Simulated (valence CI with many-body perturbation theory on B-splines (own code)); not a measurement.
# E1 line list for W IV

Calculated by relativistic CI+MBPT: three valence electrons over a frozen Dirac-Fock core [Xe] 4f14, radial functions for each j: 7 s, 7 p, 8 d, 6 f, 4 g, 1 h, with the one-electron correlation potential Σ1, the two-electron term Σ2, the three-electron term Σ3, Breit, model QED; selected CI, second order for the rest, scaled by the run's own slope (own B-spline code, finite nucleus).

Set against measurement, 56 firmly paired levels are off by 1218 cm⁻¹ on average, the worst by 2923. With 13 doubtful pairs counted in, the figures over all 69 are 1232 and 2923. The measured levels come from a selection out of J. Phys. B 45, 035001 (2012). Levels without a partner in it may be off by more, other configurations by 1,000 to 8,000 cm⁻¹.

Lines 51 to 100 of 551 in falling wavelength, among levels below 202457 cm⁻¹, chosen from the strongest by gf and those to the six lowest levels. Wavelengths and rates use the calculated energies, and at a given line strength a rate goes as λ⁻³, so a wrong wavelength makes a wrong rate. Electric multipoles are in the length gauge with retardation, E1 and E2 with the static RPA response of the core. Weak lines are less certain than strong ones. Lines between different terms over intervals too small for the method are left out, as are lines whose strength nearly cancels. Where a level lies close to another of its J and parity, the split of strength between their lines is uncertain. The highest levels of a list are the least certain.

Names give the largest LS component (configuration and term), which can be under half, so a name can repeat, a term be missing and a line seem to break the LS rules; names also repeat where a configuration has a term twice. Letters in brackets count levels of one name in rising energy.

```tsv
λ vac (Å)	Upper	Lower	A (s⁻¹)	S (a.u.) with core polarisation	S without
5253	5d²7p ⁴D°_5/2 [a]	5d²7s ²F_5/2	3.12e+07	1.34e+01	1.39e+01
5241	5d²7p ⁴G°_7/2 [b]	5d²6d ²H_9/2 [a]	1.51e+07	8.60e+00	8.71e+00
5183	5d²5f ²I°_11/2	5d²6d ⁴G_9/2	1.11e+07	9.15e+00	9.54e+00
5127	5d²7p ⁴D°_5/2 [a]	5d²7s ⁴F_7/2	3.89e+07	1.55e+01	1.61e+01
5090	5d²7p ⁴G°_9/2	5d²7s ⁴F_9/2	2.94e+07	1.91e+01	1.98e+01
5089	5d²7p ⁴G°_7/2 [b]	5d²7s ²F_5/2	3.98e+07	2.07e+01	2.15e+01
5055	5d²7p ⁴F°_7/2	5d²6d ²G_9/2 [a]	3.56e+07	1.81e+01	1.86e+01
4971	5d²7p ⁴G°_7/2 [b]	5d²7s ⁴F_7/2	4.61e+07	2.24e+01	2.32e+01
4884	5d²5f ⁴G°_11/2	5d²6d ⁴G_11/2	1.79e+07	1.23e+01	1.30e+01
4824	5d²7p ⁴G°_5/2	5d²6d ⁴H_7/2	7.36e+07	2.45e+01	2.48e+01
4795	5d²7p ⁴F°_5/2 [b]	5d²7s ⁴F_7/2	4.52e+07	1.47e+01	1.53e+01
4794	5d²7p ⁴F°_7/2	5d²6d ⁴P_5/2 [a]	2.63e+07	1.14e+01	1.17e+01
4774	5d²5f ⁴S°_3/2	5d²6d ⁴P_5/2 [a]	3.00e+07	6.45e+00	6.75e+00
4762	5d²7p ⁴G°_7/2 [b]	5d²6d ⁴G_9/2	3.33e+07	1.42e+01	1.43e+01
4759	5d²7p ⁴F°_5/2 [b]	5d²6d ⁴P_3/2 [a]	4.26e+07	1.36e+01	1.39e+01
4732	5d²5f ⁴G°_5/2	5d²7s ⁴F_3/2	4.77e+07	1.50e+01	1.55e+01
4608	5d²5f ⁴F°_7/2 [b]	5d²6d ²H_9/2 [a]	1.78e+07	6.89e+00	6.91e+00
4555	5d²5f ⁴F°_3/2 [b]	5d²7s ⁴F_5/2	4.12e+07	7.69e+00	7.97e+00
4490	5d²5f ⁴F°_7/2 [b]	5d²7s ²F_5/2	2.10e+07	7.50e+00	7.73e+00
4465	5d²7p ⁴G°_7/2 [b]	5d²6d ²F_7/2 [a]	7.22e+07	2.54e+01	2.59e+01
4461	5d²7p ⁴D°_5/2 [b]	5d²6d ⁴D_7/2 [a]	5.09e+07	1.34e+01	1.35e+01
4441	5d²7p ²F°_7/2	5d²6d ⁴D_7/2 [a]	1.91e+07	6.59e+00	6.65e+00
4398	5d²5f ⁴F°_7/2 [b]	5d²7s ⁴F_7/2	2.32e+07	7.79e+00	8.07e+00
4391	5d²5f ⁴G°_7/2	5d²6d ⁴H_9/2	3.26e+07	1.09e+01	1.10e+01
4358	5d²7p ⁴F°_5/2 [a]	5d²6d ⁴G_7/2	5.46e+07	1.34e+01	1.34e+01
4358	5d²5f ⁴G°_5/2	5d²6d ⁴H_7/2	3.37e+07	8.25e+00	8.28e+00
4345	5d²5f ⁴G°_9/2	5d²7s ⁴F_7/2	5.98e+07	2.42e+01	2.51e+01
4341	5d²7p ⁴F°_5/2 [a]	5d²7s ⁴F_5/2	3.29e+07	7.96e+00	8.36e+00
4338	5d²7p ⁴D°_3/2	5d²7s ⁴F_5/2	7.40e+07	1.19e+01	1.22e+01
4327	5d²5f ⁴G°_9/2	5d²6d ⁴H_11/2	4.33e+07	1.73e+01	1.74e+01
4323	5d²7p ⁴F°_5/2 [b]	5d²6d ²F_7/2 [a]	4.20e+07	1.01e+01	1.03e+01
4312	5d²5f ⁴G°_7/2	5d²7s ⁴F_5/2	1.94e+07	6.13e+00	6.32e+00
4312	5d²7p ²F°_7/2	5d²6d ²H_9/2 [a]	3.25e+07	1.03e+01	1.03e+01
4299	5d²7p ⁴F°_5/2 [a]	5d²6d ⁴G_5/2 [b]	5.47e+07	1.29e+01	1.31e+01
4278	5d²7p ⁴G°_7/2 [a]	5d²6d ⁴H_9/2	1.02e+08	3.15e+01	3.16e+01
4256	5d²5f ⁴G°_5/2	5d²6d ⁴G_5/2 [a]	9.70e+07	2.21e+01	2.28e+01
4226	5d²7p ⁴D°_5/2 [b]	5d²7s ²F_5/2	6.13e+07	1.37e+01	1.42e+01
4219	5d²7p ⁴G°_7/2 [a]	5d²6d ⁴G_7/2	3.39e+07	1.01e+01	1.02e+01
4208	5d²7p ²F°_7/2	5d²7s ²F_5/2	2.65e+07	7.79e+00	8.00e+00
4202	5d²7p ⁴G°_7/2 [a]	5d²7s ⁴F_5/2	1.36e+08	4.00e+01	4.13e+01
4192	5d²7p ⁴F°_5/2 [a]	5d²7s ⁴F_3/2	5.05e+07	1.10e+01	1.14e+01
4189	5d²7p ⁴D°_3/2	5d²7s ⁴F_3/2	1.16e+08	1.68e+01	1.74e+01
4180	5d²7p ²D°_3/2	5d²7s ²F_5/2	9.19e+07	1.32e+01	1.37e+01
4171	5d²7p ⁴F°_7/2	5d²6d ²H_9/2 [a]	2.76e+07	7.92e+00	7.99e+00
4163	5d²7p ⁴G°_7/2 [a]	5d²6d ⁴G_5/2 [b]	3.32e+07	9.46e+00	9.84e+00
4149	5d²7p ⁴D°_1/2	5d²6d ⁴D_3/2	8.59e+07	6.06e+00	6.14e+00
4145	5d²5f ²P°_3/2	5d²7s ²F_5/2	4.89e+07	6.88e+00	7.11e+00
4127	5d²7p ²F°_7/2	5d²7s ⁴F_7/2	4.47e+07	1.24e+01	1.28e+01
4105	5d²7p ⁴G°_9/2	5d²7s ⁴F_7/2	1.19e+08	4.06e+01	4.20e+01
4099	5d²5f ⁴F°_3/2 [b]	5d²6d ²P_1/2 [a]	9.03e+07	1.23e+01	1.26e+01
```

The run behind this took 2.8 min of wall time on one thread of Intel Xeon at 2.3 GHz. The host was shared, so the time is rough.
